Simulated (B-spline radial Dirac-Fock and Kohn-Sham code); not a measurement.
## Magnetic form factor of the 5f shell of Am

System: the Am atom, [Rn] 5f7 6d2 (not the ground configuration).

Method: Dirac-Fock orbitals of the configuration average with a finite nucleus. Computed with a B-spline atomic structure program. ⟨j_K⟩ is the integral of the 5f radial density with the spherical Bessel function j_K(4πsr), s = sin θ/λ.

```
s (Å⁻¹)     ⟨j0⟩     ⟨j2⟩    ⟨j4⟩    ⟨j6⟩
      0   1.0000   0.0000  0.0000  0.0000
   0.05   0.9597   0.0159  0.0002  0.0000
    0.1   0.8523   0.0561  0.0021  0.0001
   0.15   0.7078   0.1048  0.0081  0.0006
    0.2   0.5544   0.1489  0.0185  0.0022
   0.25   0.4114   0.1811  0.0323  0.0052
    0.3   0.2886   0.1994  0.0476  0.0096
   0.35   0.1895   0.2046  0.0626  0.0153
    0.4   0.1138   0.1991  0.0759  0.0218
   0.45   0.0589   0.1858  0.0868  0.0286
    0.5   0.0214   0.1673  0.0947  0.0355
    0.6  -0.0153   0.1239  0.1014  0.0477
    0.7  -0.0211   0.0820  0.0977  0.0567
    0.8  -0.0130   0.0480  0.0869  0.0615
    0.9  -0.0011   0.0236  0.0725  0.0624
      1   0.0096   0.0082  0.0570  0.0599
    1.1   0.0170  -0.0003  0.0424  0.0550
    1.2   0.0210  -0.0036  0.0298  0.0486
    1.4   0.0210  -0.0021  0.0116  0.0342
    1.6   0.0157   0.0031  0.0023  0.0212
```

Radial moments of the shell: ⟨r²⟩ = 2.259, ⟨r⁴⟩ = 13.34, ⟨r⁶⟩ = 201.3 in powers of bohr.
